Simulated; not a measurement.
`CC[NH][SnH3]` + `OC(F)(F)F` → `FC(F)(F)[O][SnH3]` + `CCN`  (ligand exchange at the Sn–N bond)

Computed with an electronic-structure code on PBE0-D4/def2-TZVP structures; ΔE is electronic, products minus reactants. CBS: MP2 limit from def2 TZ/QZ plus the TZ coupled-cluster correction, frozen cores. Functionals use def2-TZVPP. B3LYP here is the variant with VWN-RPA as its local correlation; programs differ in this. def2 core potentials past Kr. For Sn outer-core shells are correlated without core-valence functions, which leaves a few kJ/mol of doubt a bond. Each species was taken in one conformer, which may not be the lowest.

```
         level  ΔE (kJ/mol)
      B3LYP-D4        -56.1
      BHLYP-D4        -57.2
       ωB97X-V        -56.8
      PBE-QIDH        -48.5
           PBE        -52.1
        r2SCAN        -56.2
       r2SCAN0        -54.3
MP2/def2-QZVPP        -47.2
```

Problem. What does CCSD(T)/CBS give? (Estimate.)

Solution. The program gave: -50.7 kJ/mol. The listed levels differ from it by -5.4, -6.5, -6.1, 2.2, -1.4, -5.5, -3.6, 3.5 kJ/mol.

Problem. What do rigid-rotor, harmonic-oscillator terms from PBE0-D4/def2-TZVP frequencies (298.15 K, 1 bar) make of the CCSD(T)/CBS value? (Best estimate.)

Solution. Computed: ΔZPE = +1.5 kJ/mol, ΔH = -48.9 kJ/mol, ΔS = 2 J/(mol·K), ΔG = -49.6 kJ/mol. Modes under 50 cm⁻¹ make the entropy rough.

Largest T1 diagnostic among the species: 0.013.

In def2-TZVPP, CCSD(T) changes the Hartree–Fock value by +12.4 kJ/mol (the triples alone add +1.5 kJ/mol) and MP2 changes it by +15.3 kJ/mol. Leaving LDA and LC-ωPBE aside and taking each functional with its dispersion term where it has one, the values, not all of them listed here, spread over 9.5 kJ/mol, from B97M-V to PBE-QIDH. LDA lies +6.7 kJ/mol from PBE without D4.

CCSD(T)/CBS has its own doubt, a few kJ/mol and more with outer-core shells, so smaller differences from it don't rank the levels.

Wall times of runs on species here (6 to 13 atoms): PBE0-D4/def2-TZVPP single point (4 runs), 1.2 to 3.5 s each; B3LYP-D4/def2-TZVPP single point (4 runs), 1.6 to 6 s each; MP2/def2-QZVPP single point (4 runs), 8.5 to 33 s each; CCSD(T)/def2-TZVPP single point (4 runs), 19 s to 6.6 min each. They ran on 2 to 4 threads of Arm Neoverse V1 or Arm Neoverse V2 (where recorded). Some hosts were shared, so the times are rough. The program was a development build.
